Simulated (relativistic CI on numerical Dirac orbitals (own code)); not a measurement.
Ds103+: sensitivity of the levels to the model

Base calculation: Dirac-Coulomb-Breit CI, separate exchange-only KLI orbitals for each configuration, model QED, unscaled Slater integrals.

Configuration list (outside the closed core 1s2): 2s2 2p3, 2s 2p4, 2p5, 2s2 2p2 3s, 2s2 2p2 3p, 2s2 2p2 3d, 2p4 3s, 2p4 3p, 2s 2p3 3s, 2p4 3d, 2s2 2p2 4s, 2s 2p3 3p, 2s2 2p2 4p, 2s2 2p 3s2, 2s2 2p2 4d, 2s 2p3 3d, 2s2 2p2 4f, 2s2 2p 3s 3p, 2s2 2p 3s 3d, 2s2 2p2 5s, 2s2 2p 3p2, 2s2 2p2 5p, 2s2 2p2 5d, 2s2 2p2 5f, 2s2 2p2 5g, 2s2 2p 3p 3d, 2s2 2p 3d2, 2s 2p2 3s2, 2s 2p3 4s, 2s 2p3 4p, 2s 2p2 3s 3p, 2s 2p3 4d, 2s 2p3 4f, 2s 2p2 3s 3d, 2s 2p2 3p2, 2s 2p2 3p 3d. Levels of other configurations are missing.

The lowest level and the first level of each name with at least 55 % of one term (blank where a level has no safe partner in the second run):

| Level | Base (eV) | Shift (eV) |
| --- | --- | --- |
| 2s2 2p3 2P°_3/2 | 0.0 | 0.0 |
| 2s2 2p3 4S°_3/2 | 10060.5 | 0.0 |
| 2s2 2p3 2D°_5/2 | 10073.1 | 0.0 |
| 2s2 2p3 2P°_1/2 | 10184.5 | 0.0 |
| 2s 2p4 4P_5/2 | 10695.6 | -0.1 |
| 2s 2p4 2S_1/2 | 10893.3 | -0.1 |
| 2s 2p4 4P_3/2 | 20838.6 | -0.1 |
| 2s 2p4 2D_5/2 | 20874.8 | -0.1 |
| 2s 2p4 2D_3/2 | 21022.0 | -0.1 |
| 2s 2p4 2P_1/2 | 21025.0 | -0.1 |
| 2p5 2P°_3/2 | 21728.5 | -0.3 |
| 2s2 2p2 3s 4P_3/2 | 28567.7 | +1.2 |
| 2s2 2p2 3s 2D_5/2 | 28578.0 | +1.2 |
| 2s2 2p2 3s 2P_1/2 | 28585.4 | +1.2 |
| 2s2 2p2 3s 2D_3/2 | 28594.0 | +1.2 |
| 2s2 2p2 3p 2F°_7/2 | 31729.4 | +1.2 |
| 2s2 2p2 3p 2D°_5/2 | 31783.9 | +1.2 |
| 2p5 2P°_1/2 | 31882.1 | -0.3 |
| 2s2 2p2 3d 2G_7/2 | 31897.7 | +1.2 |
| 2s2 2p2 3d 4D_1/2 | 31906.3 | +1.2 |

At this charge energies of transitions that change n are usually good to better than 1 %, and those within a shell (Δn = 0) to a few per cent.

(1) One thing was changed in a second run, which moved the levels as shown. Which?
A. one mean potential for all configurations
B. P86 correlation estimate
C. configuration mixing switched off
D. Breit term removed
E. QED terms removed

## Answers

(1) B. P86 correlation estimate. A correlation estimate moves all levels of a configuration together before mixing; mixed levels move by a weighted share.

LS names give the leading component of a level, which can be under half, so a name can repeat, a term be missing and a line seem to break the LS rules.

Run times: two timed runs behind this needed 2.1 s of wall time each, on one thread (processor not recorded).
